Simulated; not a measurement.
Reactions of C3H5ClGe (`C#[C][GeH2][CH2]Cl`).

Isolated molecules relaxed with PBE0-D4/def2-TZVP; ΔE leaves out vibrations. CBS: MP2 limit from def2 TZ/QZ plus the TZ coupled-cluster correction, frozen cores. This one scheme is used for every species. Triplets are unrestricted, without spin–orbit coupling. For Ga, Ge outer-core shells are correlated without core-valence functions, which leaves a few kJ/mol of doubt a bond. Scalar relativity is left out up to krypton. One conformer a species, not always the lowest.

Order these by ΔE at CCSD(T)/CBS, lowest first. (An estimate is asked.)
A. `C#[C][GeH2][CH2]Cl` → `C#CCCl` + `[GeH2]`
B. `C#[C][GeH2][CH2]Cl` + H₂ → `C#[C][GeH2][CH3]` + HCl
C. `C#[C][GeH2][CH2]Cl` + NH₃ → `[NH2][GeH2][CH2]Cl` + acetylene
D. `C#[C][GeH2][CH2]Cl` + H₂O → `[OH][GeH2][CH2]Cl` + acetylene
E. `C#[C][GeH2][CH2]Cl` + `[NH2][GaH][AlH2]` → `C#[C][GeH2][GaH][NH2]` + `[AlH2][CH2]Cl`
F. `C#[C][GeH2][CH2]Cl` + `FC[SiH](F)F` → `[F][GeH2][CH2]Cl` + `C#C[SiH](F)CF`
G. `C#[C][GeH2][CH2]Cl` → `C#[C][GeH2][Cl]` + `[CH2]` (triplet)

B (-98.3 kJ/mol), E (-29.7 kJ/mol), D (-7.0 kJ/mol), C (+15.1 kJ/mol), F (+76.1 kJ/mol), A (+201.1 kJ/mol), G (+323.2 kJ/mol).

Largest T1 diagnostic: 0.015, for `[NH2][GaH][AlH2]`.

Wall-clock times of runs on species here: PBE0-D4/def2-TZVP vibrational analysis (15 runs), 0.15 s to 2.7 min each. They ran on 2 to 4 threads of various AMD EPYC, Arm Neoverse and Intel Xeon processors (where recorded). Some shared hosts; development build.
